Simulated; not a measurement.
A made-up structure of C2H6BN, closed shell:

```
atom    x (Å)    y (Å)    z (Å)
  B1  -0.8409   0.3989  -1.3359
  C2  -0.1354   0.3144  -0.1390
  C3   0.1070  -1.1182   0.2657
  N4   0.3154   1.2597   0.7960
  H5  -1.5071   0.3534  -2.3024
  H6  -0.3500  -1.3153   1.2413
  H7   1.1828  -1.3227   0.3373
  H8  -0.3072  -1.8316  -0.4528
  H9   1.2480   1.0512   1.1309
 H10  -1.2152   0.3927  -0.2486
```

It is relaxed with PBE-D4/def2-SVP and then PBE0-D4/def2-TZVP. Atoms count as bonded within 1.22 times the sum of their covalent radii (H–H: 0.88 Å). The end point is not checked to be a true minimum.

Question: Does its bonding change? (Judge from chemistry; the calculation decides.)

Answer: By the calculation: Yes. Formed: B1–N4; broken: C2–H10.

Where it ends: The first stage lowers the energy by 4.71 eV in 25 steps. It ends as C₂H₆BN ([CH3][C]1[BH2][NH]1):
```xyz
10
angstrom
B -1.1099 0.8107 -0.8633
C -0.1778 -0.1929 -0.0869
C 0.3177 -1.4684 0.4451
N 0.2475 0.9929 0.0025
H -0.9829 0.9111 -2.0535
H -0.4628 -1.9266 1.0585
H 1.2323 -1.3591 1.0339
H 0.4949 -2.1565 -0.3859
H 1.0568 1.3829 0.4734
H -2.1184 1.1885 -0.3313
```

Labels in which every atom is bracketed show which atoms are joined, not bond orders.

For scale, one of the runs: PBE0-D4/def2-TZVP relaxation, 160 basis functions, launched by `dft run in.yaml --threads 2 --pin off --events-out ev --progress --plain --max-ram 4352MiB`. Hardware: 2 CPU threads of an Arm Neoverse V1, shared host. Wall time about 27 s.
